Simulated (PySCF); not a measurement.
An unknown is described by computed data only.

Elements present: C, H, N and O. Monoisotopic mass: 99.0684 u.

| Property | Result |
| --- | --- |
| Triplet | lowest triplet excitation (Tamm–Dancoff): 5.34 eV [TDA CAM-B3LYP/def2-SVPD] |
| UV, strongest line | among the 8 lowest singlet transitions: S4 at 7.19 eV (172 nm, f = 0.252) [TDDFT CAM-B3LYP/def2-SVPD] |
| Rotational structure | rotational constants A, B, C: 3.806, 3.029, 1.777 GHz [GFN2-xTB] |
| 1H NMR | chemical shifts (computed TMS as zero) by class: 3.31 (2 H), 2.93 (3 H), 2.20 (2 H), 1.89 (2 H) ppm [GIAO PBE0/pcSseg-1] |
| 13C NMR | chemical shifts (computed TMS as zero) by class: 173.9 (1 C), 51.7 (1 C), 33.3 (1 C), 30.0 (1 C), 21.5 (1 C) ppm [GIAO PBE0/pcSseg-1] |
| Polarisability | 68.1 au [CAM-B3LYP/def2-SVPD] |

Electronic properties: PySCF, gas phase, density fitting. Levels stand in brackets. Isolated species at its GFN2-xTB geometry (one conformer only). NMR classes are plain means over equivalent atoms (diastereotopic ones count apart unless rotation or inversion swaps them), as if these changed places fast.

Task: Which formula fits the mass and the elements?

Result: C5H9NO (calculated 99.0684). No other formula that holds each of these elements comes within 0.0003 u with a fitting electron parity and a possible valence count.

Task: Propose a structure and show how it fits.

Result: Numbering: `[CH3:1][N:2]1[CH2:3][CH2:4][CH2:5][C:6]1=[O:7]`. Its formula, C5H9NO, gives 2 degrees of unsaturation: 1 ring and 1 π bond in the structure found. 5 carbons fall into 5 classes; from least to most shielded: amide carbonyl carbon [C6] (173.9 ppm), ring sp3 carbon bound to nitrogen [C3] (51.7 ppm), sp3 carbon next to a carbonyl [C5] (33.3 ppm), N-methyl carbon [C1] (30.0 ppm), ring CH2 carbon [C4] (21.5 ppm). Hydrogen classes from least to most shielded: 2 H on an sp3 carbon bound to nitrogen, C3 (3.31 ppm), 3 H on an N-methyl carbon, C1 (2.93 ppm, a mean of values up to 1.9 ppm apart in this geometry), 2 H on an sp3 carbon next to a carbonyl, C5 (2.20 ppm), 2 H on a ring CH2 carbon, C4 (1.89 ppm). The optimised geometry has point group C1 and is an asymmetric top. Structure: `CN1CCCC1=O` (1-methyl-2-pyrrolidinone). Computed isomers that give other values at the same levels: `[H]/N=C/OCC(=C)C` (13C chemical shifts (computed TMS as zero) by class: 163.4 (1 C), 151.4 (1 C), 121.4 (1 C), 73.9 (1 C), 23.4 (1 C) ppm); `[H]/N=C/C=C/COC` (13C chemical shifts (computed TMS as zero) by class: 172.4 (1 C), 150.8 (1 C), 141.4 (1 C), 75.4 (1 C), 58.8 (1 C) ppm); `C/N=C\CCC=O` (static isotropic polarisability: 70.8 au). The assignments are read from this structure; whether some other isomer fits the data as well wasn't checked.

Wall time of the runs with 16 atoms in the input: PBE0/pcSseg-1 NMR shielding (3 runs), 15 to 22 s each; TDDFT CAM-B3LYP/def2-SVPD (2 runs), 38 to 52 s each. They ran on one thread of Arm Neoverse V2 (where recorded). This isn't a like-for-like benchmark. Some hosts were shared with other jobs, which can slow a run.
